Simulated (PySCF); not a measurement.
Os(C2H2)4: from a saddle point downhill

PySCF 2.14.0, UKS B3LYP, Os def2-SVP with ECP60, C def2-SVP, H def2-SVP; non-relativistic Hamiltonian with scalar-relativistic core potentials where named; density fitting; no spin-orbit coupling. Relaxed within the symmetry of its start, the geometry (D4h) is

```xyz
17

Os    0.0000    0.0000    0.0000
C     2.1086    0.0000    0.6301
C     2.1086    0.0000   -0.6301
H     2.5847    0.0000    1.6046
H     2.5847    0.0000   -1.6046
C     0.0000    2.1086    0.6301
C     0.0000    2.1086   -0.6301
H     0.0000    2.5847    1.6046
H     0.0000    2.5847   -1.6046
C    -2.1086    0.0000    0.6301
C    -2.1086    0.0000   -0.6301
H    -2.5847    0.0000    1.6046
H    -2.5847    0.0000   -1.6046
C     0.0000   -2.1086    0.6301
C     0.0000   -2.1086   -0.6301
H     0.0000   -2.5847    1.6046
H     0.0000   -2.5847   -1.6046
```

and its lowest harmonic modes are -505, -193, 79, 99, 99, 116 cm⁻¹ (negative: unstable). It was moved along the lowest mode and relaxed again, within the group C4v that the move left.

Q: Where does it end, and how much lower?

A: In C4v, 0.358 eV lower, after 10 steps:
```xyz
17

Os    0.0000    0.0000   -0.1078
C     2.0085    0.0000    0.8092
C     2.1273    0.0000   -0.4536
H     2.3969    0.0000    1.8212
H     2.7831    0.0000   -1.3204
C     0.0000    2.0085    0.8092
C     0.0000    2.1273   -0.4536
H     0.0000    2.3969    1.8212
H     0.0000    2.7831   -1.3204
C    -2.0085    0.0000    0.8092
C    -2.1273    0.0000   -0.4536
H    -2.3969    0.0000    1.8212
H    -2.7831    0.0000   -1.3204
C     0.0000   -2.0085    0.8092
C     0.0000   -2.1273   -0.4536
H     0.0000   -2.3969    1.8212
H     0.0000   -2.7831   -1.3204
```

Q: How do the contacts change?

A: 
| contact | saddle (Å) | end (Å) |
| --- | --- | --- |
| Os1–C2 (C2H2) | 2.201 | 2.208 |
| Os1–C6 (C2H2) | 2.201 | 2.208 |
| Os1–C10 (C2H2) | 2.201 | 2.208 |
| Os1–C14 (C2H2) | 2.201 | 2.208 |
| Os1–C3 (C2H2) | 2.201 | 2.155 |
| Os1–C7 (C2H2) | 2.201 | 2.155 |
| Os1–C11 (C2H2) | 2.201 | 2.155 |
| Os1–C15 (C2H2) | 2.201 | 2.155 |


No frequency check is given for the end, and other unstable modes may remain.

Open shells may have lower solutions than the one found.

State: triplet.

Timing: 3 timed runs behind this (inputs of 17 atoms) took 2.3 to 3.4 min of wall time each, on 4 threads of Intel Xeon 6975P-C (Granite Rapids). The hosts were shared with other jobs.
